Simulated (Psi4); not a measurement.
C2H6ClGa (SMILES [CH3][Ga]([CH3])[Cl]), singlet, geometry from GFN2-xTB (such geometries of metal compounds can be far from the true shape); M06-L/3-21G (Psi4).

A correct input:

Input for Psi4:
```
memory 2 GB

molecule {
0 1
Ga   -0.23882611    0.10083400   -0.14092768
C    -1.80146295   -1.21572828   -0.23393842
H    -1.48974737   -2.11234972   -0.77670352
H    -2.67761150   -0.79304802   -0.72665403
H    -2.07741138   -1.52198383    0.77883123
C    -0.06504875    2.00184560   -0.87573406
H     0.73235088    2.03166984   -1.62340480
H     0.21697965    2.67872738   -0.06457972
H    -0.98796556    2.36112255   -1.33204575
Cl    1.46388735   -0.61686449    0.86890290
}

set {
  basis 3-21g
}

energy('m06-l')
print_variables()
```

It converges to -2452.81180 Eh.

Edit:
```diff
-Cl    1.46388735   -0.61686449    0.86890290
+Cl    0.52739495   -0.22213032    0.31349608
 }
```

**Question.** What does the program do after this edit?

**Answer.** Atom 10 was placed far too close to atom 1. The run ends without an error, but with the wrong result: -2448.50711 Eh against -2452.81180 Eh for the correct input (4.30 Eh). Signs: nuclear repulsion 516.97 Eh in place of 340.71 Eh.

Edit:
```diff
-memory 2 GB
+memory 2 MB
```

**Question.** What happens when this is run?

**Answer.** The memory is far too small. The program stops before any SCF cycle: `psi4.driver.p4util.exceptions.ValidationError: set_memory(): Requested 1.91 MiB (2.0 MB); minimum 250 MiB (263 MB). Please, sir, I want some more.`.

Edit:
```diff
   basis 3-21g
+  scf_type ri
 }
```

**Question.** What does the program do after this edit?

**Answer.** scf_type has a value that isn't offered. The program stops before any SCF cycle: `Fatal Error: RI is not a valid choice`.

Edit:
```diff
+symmetry d2h
 }
```

**Question.** Predict the outcome of the edited job.

**Answer.** A point group was forced that the molecule lacks. The program stops before any SCF cycle: `Fatal Error: User specified point group (D2h) is not a subgroup of the highest`.
